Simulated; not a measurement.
Nudged elastic band run: C2H5BSi

The input (input.yaml):

```yaml
crystal:
  periodic: [false, false, false]
  atoms:
    - { symbol: C, position_ang: [0.252999, 2.536991, -0.266228] }
    - { symbol: C, position_ang: [0.524853, 1.391851, -0.023719] }
    - { symbol: B, position_ang: [0.836671, -0.074361, 0.274923] }
    - { symbol: Si, position_ang: [-0.609025, -1.5009, 0.013634] }
    - { symbol: H, position_ang: [0.017039, 3.554544, -0.47992] }
    - { symbol: H, position_ang: [1.939417, -0.346399, 0.658041] }
    - { symbol: H, position_ang: [-1.042966, -1.518609, -1.407896] }
    - { symbol: H, position_ang: [-0.129689, -2.859456, 0.371843] }
    - { symbol: H, position_ang: [-1.7893, -1.183671, 0.859322] }
basis:
  gaussian: { orbitals: def2-SVP }
hamiltonian:
  xc: hf
neb:
  order_check: false
  images: 7
  f_tol: 0.03
  max_iterations: 60
  initial_path: idpp
  spring: 0.1
  final_atoms:
    - { symbol: C, position_ang: [0.27720519, 2.53718442, 0.25421133] }
    - { symbol: C, position_ang: [0.5246317, 1.39296359, -0.0165785] }
    - { symbol: B, position_ang: [0.80651314, -0.07204411, -0.34902139] }
    - { symbol: Si, position_ang: [-0.60684268, -1.50234345, 0.03738697] }
    - { symbol: H, position_ang: [0.06291779, 3.5540275, 0.49246842] }
    - { symbol: H, position_ang: [1.86758551, -0.34070766, -0.8379077] }
    - { symbol: H, position_ang: [-0.14220201, -2.86409795, -0.32808302] }
    - { symbol: H, position_ang: [-0.94855125, -1.49788994, 1.48373436] }
    - { symbol: H, position_ang: [-1.84125839, -1.2071024, -0.73621046] }
```

Run as:

```bash
$ dft run input.yaml --threads 1 --pin off --max-ram 2048MiB --backend cpu --events-out ev --progress --plain --runs-dir out
```

Output, in part (warnings, iteration lines, the closing report on the highest movable image, with atoms numbered from 0):

```
NEB end point (image 0): max|allowed force component| = 7.237e-3 eV/Å (the criterion of neb.relax_end_points is 1.000e-2)
NEB end point (image 8): max|allowed force component| = 7.607e-3 eV/Å (the criterion of neb.relax_end_points is 1.000e-2)
NEB iter   1: max|band force component| = 1.191e0 eV/Å  barrier→ = 0.0674 eV  barrier← = 0.0674 eV  Δτ_max = 0.1415 Å  (334 SCF iters)
NEB iter   2: max|band force component| = 3.000e-1 eV/Å  barrier→ = 0.0162 eV  barrier← = 0.0162 eV  CI = image 5  Δτ_max = 0.0558 Å  (272 SCF iters)
NEB iter   3: max|band force component| = 8.300e-2 eV/Å  barrier→ = -0.0004 eV  barrier← = -0.0003 eV  CI = image 7  Δτ_max = 0.0095 Å  (280 SCF iters)
NEB iter   4: max|band force component| = 3.394e-2 eV/Å  barrier→ = -0.0007 eV  barrier← = -0.0007 eV  CI = image 7  Δτ_max = 0.0060 Å  (221 SCF iters)
NEB iter   5: max|band force component| = 2.713e-2 eV/Å  barrier→ = -0.0008 eV  barrier← = -0.0008 eV  CI = image 7  Δτ_max = 0.0000 Å  (478 SCF iters)
Total energy: -10667.18565175 eV, -392.0118422235 hartree
Atom 0 at     0.617153     2.155584     1.271108 Å, force    -0.007095    -0.005658     0.005114 eV/Å
Atom 1 at     0.638619     1.268760     0.460519 Å, force     0.005546     0.011496    -0.011422 eV/Å
Atom 2 at     0.646942     0.132277    -0.560967 Å, force     0.001984    -0.012464     0.001720 eV/Å
Atom 3 at    -0.743036    -1.368306    -0.470652 Å, force     0.001158     0.004282    -0.002411 eV/Å
Atom 4 at     0.602396     2.944431     1.988097 Å, force    -0.001876     0.000654     0.002523 eV/Å
Atom 5 at     1.507785     0.139462    -1.395568 Å, force     0.000040     0.000670     0.002172 eV/Å
Atom 6 at    -0.747557    -2.191863    -1.705784 Å, force    -0.004505    -0.003302    -0.002130 eV/Å
Atom 7 at    -0.412747    -2.255185     0.676755 Å, force     0.003288    -0.000709     0.001071 eV/Å
Atom 8 at    -2.109558    -0.825171    -0.263507 Å, force     0.001460     0.005031     0.003362 eV/Å
Dipole moment:     0.054580     0.200312     0.108413 e Å
```

The run converged. The highest image is an end point: on this band no image between the ends rises above it. Inner images lie up to 0.006 eV below the lower end, so the ends aren't the lowest states on this path.

Final band (atoms are numbered from 1 in the order of the input):

```
image  path coordinate (Å)  energy (eV)  dihedral C2–B3–Si4–H8 (°)
    0                 0.00        0.000                       -179
    1                 0.50       -0.001                       -165
    2                 1.00       -0.004                       -151
    3                 1.49       -0.006                       -136
    4                 1.99       -0.006                       -120
    5                 2.49       -0.005                       -104
    6                 2.98       -0.003                        -89
    7                 3.49       -0.001                        -73
    8                 3.98        0.000                        -58
```

The run took 90 s on 1 thread of Intel(R) Xeon(R) Processor @ 2.70GHz (shared host), peak memory 0.16 GiB.
